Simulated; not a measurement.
Ionisation ladder of mendelevium, from Md29+ to Md40+. Each ion is in the ground configuration listed by NIST, and IE = E(next ion) - E(this ion). Method: scalar-relativistic Kohn-Sham, PBE, spin-unpolarised, spherical densities, finite nucleus; Fermi nuclear charge, rms radius 5.89 fm (estimated from 0.836 A^(1/3) + 0.57 fm); computed with a radial shooting solver on a logarithmic mesh with Libxc functionals.

[
 {"species": "Md29+", "configuration": "[Xe] 4f14 5d4", "IE, Delta-SCF (eV)": "875.37", "<r> HOMO (bohr)": "0.637", "IE, NIST (eV)": "885", "kind": "theory", "error (eV)": "-9.6"},
 {"species": "Md30+", "configuration": "[Xe] 4f14 5d3", "IE, Delta-SCF (eV)": "911.31", "<r> HOMO (bohr)": "0.632", "IE, NIST (eV)": "920", "kind": "theory", "error (eV)": "-8.7"},
 {"species": "Md31+", "configuration": "[Xe] 4f14 5d2", "IE, Delta-SCF (eV)": "947.58", "<r> HOMO (bohr)": "0.627", "IE, NIST (eV)": "958", "kind": "theory", "error (eV)": "-10.4"},
 {"species": "Md32+", "configuration": "[Xe] 4f14 5d1", "IE, Delta-SCF (eV)": "984.17", "<r> HOMO (bohr)": "0.622", "IE, NIST (eV)": "994", "kind": "theory", "error (eV)": "-9.8"},
 {"species": "Md33+", "configuration": "[Xe] 4f14", "IE, Delta-SCF (eV)": "1197.2", "<r> HOMO (bohr)": "0.575", "IE, NIST (eV)": "1160", "kind": "theory", "error (eV)": "+37.2"},
 {"species": "Md34+", "configuration": "[Kr] 4d10 4f14 5s2 5p5", "IE, Delta-SCF (eV)": "1237.0", "<r> HOMO (bohr)": "0.572", "IE, NIST (eV)": "1210", "kind": "theory", "error (eV)": "+27.0"},
 {"species": "Md35+", "configuration": "[Kr] 4d10 4f14 5s2 5p4", "IE, Delta-SCF (eV)": "1277.0", "<r> HOMO (bohr)": "0.569", "IE, NIST (eV)": "1250", "kind": "theory", "error (eV)": "+27.0"},
 {"species": "Md36+", "configuration": "[Kr] 4d10 4f14 5s2 5p3", "IE, Delta-SCF (eV)": "1317.2", "<r> HOMO (bohr)": "0.566", "IE, NIST (eV)": "1290", "kind": "theory", "error (eV)": "+27.2"},
 {"species": "Md37+", "configuration": "[Kr] 4d10 4f14 5s2 5p2", "IE, Delta-SCF (eV)": "1357.7", "<r> HOMO (bohr)": "0.562", "IE, NIST (eV)": "1430", "kind": "theory", "error (eV)": "-72.3"},
 {"species": "Md38+", "configuration": "[Kr] 4d10 4f14 5s2 5p1", "IE, Delta-SCF (eV)": "1398.4", "<r> HOMO (bohr)": "0.559", "IE, NIST (eV)": "1480", "kind": "theory", "error (eV)": "-81.6"},
 {"species": "Md39+", "configuration": "[Kr] 4d10 4f14 5s2", "IE, Delta-SCF (eV)": "1635.7", "<r> HOMO (bohr)": "0.511", "IE, NIST (eV)": "1620", "kind": "theory", "error (eV)": "+15.7"},
 {"species": "Md40+", "configuration": "[Kr] 4d10 4f14 5s1", "IE, Delta-SCF (eV)": "1680.7", "<r> HOMO (bohr)": "0.508", "IE, NIST (eV)": "1660", "kind": "theory", "error (eV)": "+20.7"}
]

Reference values: NIST Atomic Spectra Database (exp. = measured, semi-emp. = semi-empirical, theory = theoretical value adopted there). The ionisation energy per charge of the ion left behind rises most, in proportion, at Md33+ ([Xe] 4f14), from 29.823 to 35.211 eV. Spin polarisation and multiplet splitting are left out, so open shells lie too high by an amount that depends on their filling. Spin-orbit splitting is averaged out at the scalar-relativistic level.

Beside tabulated values, note that spin-unpolarised runs miss the spin-polarisation part of the exchange energy of open shells, and scalar-relativistic runs lack spin-orbit coupling.

Cost: 13 timed runs behind this took 0.12 to 3.9 s of wall time each (median 0.14 s), on one thread (processor not recorded).
